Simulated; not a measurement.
A set of 12 reactions (ligand exchange), with CCSD(T)/CBS values in kJ/mol:

```json
{"reaction": "`O[SiH](Cl)[Si](O)(Cl)Cl` + NH₃ → `N[SiH](O)Cl` + `O[SiH](Cl)Cl`", "ΔE": "-81.7"}
{"reaction": "`OB(F)[SiH2][SiH3]` + CH₃OH → `COB(O)F` + `[SiH3][SiH3]`", "ΔE": "-144.2"}
{"reaction": "`BN(B)CC=C` + `OC(F)Cl` → `BOC(F)Cl` + `BNCC=C`", "ΔE": "-25.7"}
{"reaction": "`FC(F)(F)C[O][Hf]([F])([F])[F]` + `CNC` → `C[N](C)[Hf]([F])([F])[F]` + `OCC(F)(F)F`", "ΔE": "66.6"}
{"reaction": "`BO[SiH2]F` + CH₃SH → `BO[SiH2]SC` + H–F", "ΔE": "81.4"}
{"reaction": "`[Li][Cl]` + CH₃OH → `[Li][O]C` + HCl", "ΔE": "107.7"}
{"reaction": "`BCC(C)C` + `[CH3][GeH]([NH2])[F]` → `B[NH][GeH]([CH3])[F]` + `CC(C)C`", "ΔE": "-141.3"}
{"reaction": "`O[SiH2][O][GeH3]` + `S[SiH](Cl)Cl` → `O[SiH2]S[SiH](Cl)Cl` + `[OH][GeH3]`", "ΔE": "48.7"}
{"reaction": "`C#C[SiH2]CN` + H–F → `C#C[SiH2]F` + CH₃NH₂", "ΔE": "-138.6"}
{"reaction": "`N[SiH2]N[SiH](N)Cl` + `N[SiH3]` → `N[SiH](Cl)N[SiH3]` + `N[SiH2]N`", "ΔE": "1.7"}
{"reaction": "`F[B](Cl)[GeH3]` + HCl → `FB(Cl)Cl` + GeH₄", "ΔE": "-83.2"}
{"reaction": "`F[SiH2][CH2][SnH2][F]` + CH₃NH₂ → `CN[SiH2]F` + `[CH3][SnH2][F]`", "ΔE": "-58.8"}
```

Calculated with an electronic-structure code (gas phase, PBE0-D4/def2-TZVP geometries, no zero-point term in ΔE). CBS: MP2 limit from def2 TZ/QZ plus the TZ coupled-cluster correction, frozen cores. This one scheme is used for every species. DFT in def2-TZVPP. B3LYP here is the variant with VWN-RPA as its local correlation; programs differ in this. def2 core potentials past Kr. For Ge, Hf, Li, Sn outer-core shells are correlated without core-valence functions, which leaves a few kJ/mol of doubt a bond. Scalar relativity is left out up to krypton. Each species was taken in one conformer, which may not be the lowest.

Give the mean, mean absolute and largest difference (level minus CCSD(T)/CBS, kJ/mol) for: r2SCAN-D4, B3LYP-D4, ωB97M-V, B2PLYP, PBE, r2SCAN, PBE0, HF/def2-TZVPP, MP2/def2-TZVPP, CCSD/def2-TZVPP, CCSD(T)/def2-TZVPP, HF/def2-QZVPP, SCS-MP2/def2-QZVPP, HF/CBS(def2). (Estimate.)

The calculation gave: 
```
             level  mean  mean absolute  largest
         r2SCAN-D4  -1.2            2.6     -9.2
          B3LYP-D4  -1.0            4.3      8.8
           ωB97M-V  -1.0            2.7     -7.7
            B2PLYP  -2.5            6.5     12.0
               PBE  -0.3            6.2     15.6
            r2SCAN  -1.5            2.8     -9.5
              PBE0  -0.1            2.8     -6.8
     HF/def2-TZVPP  -1.2           19.1     34.7
    MP2/def2-TZVPP  -2.7            3.4     -8.9
   CCSD/def2-TZVPP  -0.5            4.2      9.5
CCSD(T)/def2-TZVPP  -0.7            2.4      4.5
     HF/def2-QZVPP  -1.3           20.1     37.3
SCS-MP2/def2-QZVPP  -2.1            4.5     -8.8
      HF/CBS(def2)  -1.3           20.2     37.6
```

The largest T1 diagnostic in the set is 0.015, for `C[N](C)[Hf]([F])([F])[F]` (customary mark 0.02).

CCSD(T)/CBS is a level of theory with its own doubt, and the functionals carry their triple-zeta basis error, so these figures describe this set and don't rank the functionals.

Wall-clock times of runs on species here (2 to 16 atoms): PBE0-D4/def2-TZVPP single point (44 runs), 0.15 to 8.5 s each on 2 to 4 threads, plus one NVIDIA H100 GPU for 5 of the runs; r2SCAN-D4/def2-TZVPP single point (44 runs), 0.5 to 9.5 s each on 2 to 4 threads, plus one NVIDIA H100 GPU for 5 of the runs; wB97M-V/def2-TZVPP single point (44 runs), 0.55 to 21 s each on 2 to 4 threads, plus one NVIDIA H100 GPU for 5 of the runs; MP2/def2-QZVPP single point (30 runs), 3.4 to 47 s each on 2 to 4 threads, plus one NVIDIA H100 GPU for 6 of the runs; CCSD(T)/def2-QZVPP single point (14 runs), 0.75 s to 1.9 min each on 2 to 4 threads, plus one NVIDIA H100 GPU for 3 of the runs; PBE0-D4/def2-TZVP vibrational analysis (35 runs), 1.2 s to 4.8 min each on 2 to 4 threads, plus one NVIDIA H100 GPU for 2 of the runs. They ran on various AMD EPYC, Arm Neoverse and Intel Xeon processors (where recorded). Some hosts and some GPUs were shared, so the times are rough. The program was a development build.
